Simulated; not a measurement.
The program was given this input:
Input:
```yaml
crystal:
  periodic: [false, false, false]
  atoms:
    - {symbol: C, position_ang: [-0.00000000, -0.00000000, 0.00000000]}
    - {symbol: H, position_ang: [-0.70640000, -0.28200000, -0.76870000]}
    - {symbol: H, position_ang: [0.11510000, 1.07520000, 0.00700000]}
    - {symbol: H, position_ang: [-0.36470000, -0.32970000, 0.96310000]}
    - {symbol: H, position_ang: [0.95600000, -0.46350000, -0.20140000]}
basis:
  gaussian:
    orbitals: cc-pVTZ
total_charge: -1
magnetization: {spin_polarized: true, initial_magnetization: 1}
correlation: {method: mp2}
```

Question: Estimate the total energy that MP2/cc-pVTZ returns for this input.

Answer: -40.2886 Eh

Question: What MP2 correlation energy does MP2/cc-pVTZ give?

Answer: -0.2161 Eh

A gas-phase anion may not be bound at this level; its values then depend on the basis.
